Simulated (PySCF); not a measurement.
## A survey of ²⁹Si NMR shifts

[PySCF 2.14: shielding tensors at PBE0/pcSseg-1 (GIAO); GFN2-xTB geometry; no relativistic terms; no solvent model; single conformer; averaged over atoms made equivalent by symmetry, fast rotation or ring inversion]

Shieldings were converted by a linear fit to measured shifts: ²⁹Si: δ = 279.94 − 0.822σ (rms 8.9 ppm, 72 shifts, 25.8 ppm with the 6 outliers that the fit left out vs TMS, solution or neat liquid). Occasional misses reach two or three times the rms, and more in compound classes unlike the fitted ones.

Question: Give the ²⁹Si shifts of `CO[Si@@H](Cl)[SiH2]CCl`, `C=C([SiH2][SiH2]N)SC`, `N#C[C@@H]1C[Si@H]1C[SiH3]`, `CP1(=N[SiH3])CC1`, `N#C[SiH2]CNCC(F)(F)F`.

Answer: 
```csv
compound,environment,δ (ppm)
[CH3:1][O:2][Si@@H:3]([Cl:4])[SiH2:5][CH2:6][Cl:7],"Si3: silicon bonded to Cl, O, Si, H",-5.6
[CH3:1][O:2][Si@@H:3]([Cl:4])[SiH2:5][CH2:6][Cl:7],"Si5: silicon bonded to C, Si, 2 H",-62.7
[CH2:1]=[C:2]([SiH2:3][SiH2:4][NH2:5])[S:6][CH3:7],"Si4: silicon bonded to N, Si, 2 H",-44.2
[CH2:1]=[C:2]([SiH2:3][SiH2:4][NH2:5])[S:6][CH3:7],"Si3: silicon bonded to C, Si, 2 H",-66.8
[N:1]#[C:2][C@@H:3]1[CH2:4][Si@H:5]1[CH2:6][SiH3:7],"Si7: silicon bonded to C, 3 H",-69.8
[N:1]#[C:2][C@@H:3]1[CH2:4][Si@H:5]1[CH2:6][SiH3:7],"Si5: silicon bonded to 3 C, H, in a 3-membered ring",-89.9
CP1(=N[SiH3])CC1,"silicon bonded to N, 3 H",-62.8
N#C[SiH2]CNCC(F)(F)F,"silicon bonded to 2 C, 2 H",-68.5
```

Cost: 5 timed runs behind this (PBE0/pcSseg-1 NMR shielding; inputs of 15 to 18 atoms) took 33 s to 2 min of wall time each (median 45 s), on one thread of various Arm Neoverse and Intel Xeon processors (where recorded). Some hosts were shared, so the times are rough.
